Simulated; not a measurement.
`NB(F)F` + CH₃OH → `COB(F)F` + NH₃ at 500 K and 1 bar (ligand exchange at a B–N bond).

Computed with an electronic-structure code on PBE0-D4/def2-TZVP structures; ΔE is electronic, products minus reactants. CCSD(T)/CBS adds triple-zeta CCSD(T) − MP2 to the extrapolated MP2 energy (def2 sets, frozen cores). This one scheme is used for every species. One conformer a species, not always the lowest.

```tsv
species	CCSD(T)/CBS energy (Eh)	H − E (kJ/mol)	S (J/(mol·K))
`NB(F)F`	-280.46129	125.6	310.3
CH₃OH	-115.61712	157.0	265.4
`COB(F)F`	-339.57759	174.5	363.5
NH₃	-56.50880	108.2	211.8
```

H − E and S are ideal-gas, rigid-rotor, harmonic terms from PBE0-D4/def2-TZVP, for one conformer and one mirror image of each species. 1 Eh = 2625.50 kJ/mol, R = 8.31446 J/(mol·K).

**Question.** By hand: ΔE, ΔH, ΔS and ΔG.

**Answer.** ΔE = (-339.57759) + (-56.50880) − (-280.46129) − (-115.61712) = -0.00798 Eh = -21.0 kJ/mol. Δ(H − E) = 174.5 + 108.2 − 125.6 − 157.0 = 0.1, so ΔH = -20.9 kJ/mol. ΔS = 363.5 + 211.8 − 310.3 − 265.4 = -0.4 J/(mol·K). ΔG = -20.9 − 500 × (-0.4)/1000 = -20.7 kJ/mol.

**Question.** By hand: the equilibrium constant, and the temperature at which ΔG would vanish if ΔH and ΔS stayed fixed.

**Answer.** log₁₀ K = −ΔG/(RT ln 10) = 2.2. ΔG = 0 at ΔH/ΔS = 52250 K, far beyond where these terms or the molecules hold.

The number of gas molecules stays the same, so ΔS is small and ΔH decides. A doubt of 5 kJ/mol in ΔE shifts log₁₀ K by 0.5 here. Other conformers and mirror images would add mixing entropy, several J/(mol·K) or more a flexible species. Modes under 60 cm⁻¹, often nearly free rotors, make the harmonic entropy too high. These are equilibria of isolated gas molecules and say nothing of rates. Largest T1 diagnostic: 0.012 (customary marks: 0.02 for closed shells, 0.045 for open ones).

Wall-clock times of runs on species here (4 to 8 atoms): PBE0-D4/def2-TZVP relaxation (4 runs), 2.4 to 45 s each; PBE0-D4/def2-TZVP vibrational analysis (4 runs), 7.5 s to 1.9 min each. They ran on 2 threads of AMD EPYC 7R13 (where recorded). Some hosts were shared with other jobs. The program was a development build.
